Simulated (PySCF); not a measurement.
A GIAO shielding run with PySCF 2.14.0 with density-fitted response routines (density fitting, non-relativistic, gas phase) on `FC(F)C[C@H]1C[SiH2]C=C1[SiH3]`, C$_{6}$H$_{12}$F$_{2}$Si$_{2}$:

```
$ OMP_NUM_THREADS=1 python probes_run.py task.json out

{"job": {"kind": "nmr", "xc": "PBE0", "basis": "pcSseg-1"}, "charge": 0, "multiplicity": 1}
F     -1.401102    -3.117383    -1.446780
C     -1.057104    -2.402467    -0.344353
F     -2.169896    -2.358949     0.431316
C     -0.611568    -1.003461    -0.728354
C     -0.079651    -0.216258     0.478212
C      1.344300    -0.661411     0.851127
Si     2.523585     0.561329    -0.015612
C      1.112045     1.784712    -0.189579
C     -0.075094     1.253735     0.118885
Si    -1.706052     2.204598     0.105638
H     -0.299768    -2.985651     0.201413
H      0.162904    -1.083393    -1.492883
H     -1.475381    -0.494455    -1.161437
H     -0.771439    -0.383016     1.312326
H      1.469574    -0.590180     1.931537
H      1.513804    -1.703069     0.588759
H      3.040358     0.064154    -1.296192
H      3.627675     0.998308     0.840173
H      1.198490     2.818184    -0.487056
H     -1.410533     3.636672     0.071814
H     -2.458526     1.855452     1.312257
H     -2.487031     1.841936    -1.082060
```

Hardware: 1 thread of an Intel Xeon, shared host. The job also computes population analyses, field gradients, ring-centre shieldings.

Q: How large is the calculation?

A: 94 electrons, 244 basis functions and 1310 auxiliary functions.

Q: How long does it take, and how much memory does it need?

A: 2.9 min of wall time, with 14 SCF cycles and 5 response iterations; peak memory 1.1 GiB. Times on a shared host scatter by some tens of per cent.
